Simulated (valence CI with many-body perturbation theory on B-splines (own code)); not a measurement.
Questions on Rg⁷⁹⁺

Computed by valence CI with perturbative core correlation (CI+MBPT): four valence electrons over a frozen Dirac-Fock core [Ar] 3d10, a basis of 9 s, 9 p, 8 d, 6 f, 3 g, 1 h functions for each j, with the one-electron correlation potential Σ1 (screened to all orders), the two-electron term Σ2, the three-electron term Σ3, Breit, model QED; selected single and double excitations, second order for the rest, scaled by the run's own slope (own B-spline code, finite nucleus).

No measured spectrum was set against this ion. As an estimate, large intervals hold to a few tenths of a per cent, small ones and those within an open d or f shell to about a per cent. The start configuration was taken from a lighter ion of the sequence.

Levels are named by their leading jj configuration (3d3/2^4 stands for four electrons in 3d with j = 3/2), which in mixed levels can hold well under half, so a name can repeat and another be missing.

Rates and lifetimes use the calculated energies. Strong lines usually hold to 10 to 20 %, long lifetimes can be off by a factor of two.

**Question.** What is the ground level?

**Answer.** (4s^2 4p1/2^2) J=0, composition 67 % 4s²4p² ³P + 33 % 4s²4p² ¹S.

**Question.** What are the static dipole polarisabilities of the lowest levels?

**Answer.** (4s^2 4p1/2^2) J=0 0.00208 bohr³, of which the core gives 0.000283.

**Question.** How well does LS coupling describe the low levels?

**Answer.** Among the lowest 20 levels the leading LS term, summed over configurations, holds 54 % on average. For single configurations the figures are 53 % in LS and 99 % in jj coupling. Terms mix most in the J = 2 level at 1589.0 eV, where the leading one holds 26 %.

**Question.** What is the ionisation energy?

**Answer.** 7441.4 eV.

**Question.** Where does the other parity begin?

**Answer.** At (4s 4p1/2^2 4p3/2) J=2, 1105.1 eV.

The calculation behind this took 40 s on one thread of Arm Neoverse V2. The host was shared, so the time is rough.
